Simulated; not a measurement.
Values are calculated unless marked as measured or tabulated.
All-electron atom: U27+ in [Kr] 4d10 4f14 5s2 5p3. Level of theory: Dirac Kohn-Sham, BLYP, spin-unpolarised, spherical densities, point nucleus; open shells fill j = l - 1/2 first (a radial shooting solver on a logarithmic mesh with Libxc functionals).

Radial electron density D(r) = 4 pi r^2 rho(r):

```
   r/bohr * D(r) (the largest magnitude, 177, reaches the edge; | marks zero)
0.0009274 |      *
 0.001063 |       *
 0.001208 |        *
 0.001384 |          *
 0.001585 |            *
 0.001802 |              *
 0.002064 |                *
 0.002346 |                   *
 0.002688 |                      *
 0.003055 |                         *
   0.0035 |                            *
 0.004009 |                               *
 0.004557 |                                  *
 0.005221 |                                     *
 0.005934 |                                        *
 0.006798 |                                          *
 0.007726 |                                           *
 0.008852 |                                           *
  0.01014 |                                           *
  0.01153 |                                          *
  0.01321 |                                        *
  0.01501 |                                       *
   0.0172 |                                      *
  0.01954 |                                      *
  0.02239 |                                        *
  0.02565 |                                           *
  0.02916 |                                               *
   0.0334 |                                                   *
  0.03796 |                                                     *
  0.04349 |                                                      *
  0.04943 |                                                    *
  0.05664 |                                                *
  0.06489 |                                             *
  0.07375 |                                           *
  0.08449 |                                            *
  0.09603 |                                                *
     0.11 |                                                    *
    0.125 |                                                    *
   0.1433 |                                               *
   0.1641 |                                        *
   0.1865 |                                  *
   0.2137 |                                *
   0.2429 |                                 *
   0.2783 |                                    *
   0.3163 |                                    *
   0.3624 |                               *
   0.4151 |                       *
   0.4718 |                *
   0.5406 |          *
   0.6144 |      *
   0.7039 |    *
      0.8 |  *
   0.9166 |*
     1.05 *
    1.193 *
    1.367 *
    1.554 *
     1.78 *
```

D(r) has 4 maxima, at r = 0.00878, 0.0421, 0.118, 0.292 bohr, and minima at 0.0180, 0.0743, 0.212 bohr, inside which lie 2.07, 10.87, 30.40 electrons.

Timing: the calculation behind this took 0.17 s of wall time on one thread (processor not recorded).
